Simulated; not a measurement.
`C#CBN` and `C#CBF` differ in one atom or group.

PBE0-D4/def2-TZVP geometries, multiplicity 1. Each molecule was computed in one conformer, which needn't be the lowest.

```
                                                                                  property  `C#CBN`
                                                         LUMO energy (PBE/def2-TZVPP) / eV    -1.66
                                                         HOMO energy (PBE/def2-TZVPP) / eV    -6.63
                                            zero-point energy (PBE0-D4/def2-TZVP) / kJ/mol    156.1
ideal-gas entropy at 298 K and 1 bar (rigid rotor, harmonic PBE0-D4/def2-TZVP) / J/(mol·K)      284
                                                     HOMO energy (ωB97M-V/def2-TZVPP) / eV   -10.13
                                                     HOMO–LUMO gap (B3LYP/def2-TZVPP) / eV     6.71
```

Question: What does the change do to each property? (Estimate.)

Answer: the program gave:
```tsv
property	`C#CBF`	shift
LUMO energy (PBE/def2-TZVPP) / eV	-2.85	-1.19
HOMO energy (PBE/def2-TZVPP) / eV	-7.38	-0.75
zero-point energy (PBE0-D4/def2-TZVP) / kJ/mol	89.7	-66.4
ideal-gas entropy at 298 K and 1 bar (rigid rotor, harmonic PBE0-D4/def2-TZVP) / J/(mol·K)	280	-4
HOMO energy (ωB97M-V/def2-TZVPP) / eV	-10.90	-0.77
HOMO–LUMO gap (B3LYP/def2-TZVPP) / eV	6.27	-0.44
```

With PBE0 the HOMO falls by 0.75 eV and the LUMO falls by 1.17 eV, so the gap narrows by about 0.42 eV. PBE moves the HOMO by -0.75 eV and ωB97M-V by -0.77 eV. The zero-point energy changes by -66.4 kJ/mol with -6 modes.

B3LYP here is the variant with VWN-RPA as its local correlation; programs differ in this.

Positive LUMOs are unbound, so they and the gaps depend on the basis.

Wall-clock times of runs on species here (6 to 8 atoms): PBE0-D4/def2-TZVPP single point (2 runs), 1.3 to 2 s each; B97M-V/def2-TZVPP single point (2 runs), 3.6 to 7 s each; wB97M-V/def2-TZVPP single point (2 runs), 4.1 to 8 s each; PBE0-D4/def2-TZVP relaxation (2 runs), 8.5 to 16 s each; PBE0-D4/def2-TZVP vibrational analysis (2 runs), 37 to 76 s each. They ran on 2 threads of Arm Neoverse V1 (where recorded). Some hosts were shared with other jobs. The program was a development build.
